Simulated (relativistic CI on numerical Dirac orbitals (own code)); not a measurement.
Method of calculation: Dirac-Coulomb-Breit CI, KLI orbitals optimised for each configuration, QED by a radiative potential, unscaled Slater integrals (own radial code, finite nucleus).

Configuration list (outside the closed core [Ne]): 3s2 3p6 3d5, 3s2 3p5 3d6, 3s2 3p4 3d7, 3s 3p6 3d6, 3p6 3d7, 3s 3p5 3d7, 3s2 3p6 3d4 4s, 3s2 3p6 3d4 4p, 3s2 3p4 3d6 4s, 3s2 3p6 3d4 4d, 3s2 3p5 3d5 4s, 3s2 3p6 3d4 4f, 3s2 3p4 3d6 4p, 3s2 3p6 3d3 4s2, 3s2 3p5 3d5 4p, 3s 3p5 3d6 4s, 3s2 3p6 3d3 4s 4p, 3s 3p5 3d6 4p, 3s2 3p6 3d4 5s, 3s2 3p5 3d4 4s2, 3p6 3d6 4s, 3p6 3d5 4s2. Levels of other configurations are missing.

At this charge energies of transitions that change n are usually good to better than 1 %, and those within a shell (Δn = 0) to a few per cent.

Outline of the computed level scheme of Db LXXXIII. Lowest level of each configuration: 3s2 3p6 3d5 2D_5/2 at 0.00 eV; 3s2 3p5 3d6 4G°_11/2 at 857.58 eV.

Some strong electric-dipole decays among the lowest 45 levels: 3s2 3p5 3d6 2D°_5/2 → 3s2 3p6 3d5 2D_5/2 (9.2e+12 s⁻¹); 3s2 3p5 3d6 2P°_3/2 → 3s2 3p6 3d5 2D_5/2 (7.8e+12 s⁻¹); 3s2 3p5 3d6 4D°_7/2 → 3s2 3p6 3d5 2D_5/2 (2.6e+12 s⁻¹); 3s2 3p5 3d6 4D°_7/2 → 3s2 3p6 3d5 2D_5/2 (8.0e+11 s⁻¹); 3s2 3p5 3d6 2P°_3/2 → 3s2 3p6 3d5 2D_5/2 (1.4e+11 s⁻¹); 3s2 3p5 3d6 2P°_1/2 → 3s2 3p6 3d5 4D_3/2 (4.9e+10 s⁻¹); 3s2 3p5 3d6 2D°_5/2 → 3s2 3p6 3d5 4G_7/2 (4.4e+10 s⁻¹); 3s2 3p5 3d6 4G°_11/2 → 3s2 3p6 3d5 2H_11/2 (4.0e+10 s⁻¹).

LS names give the leading component of a level, which can be under half, so a name can repeat, a term be missing and a line seem to break the LS rules.

The calculation behind this took 18 s of wall time on one thread (processor not recorded).
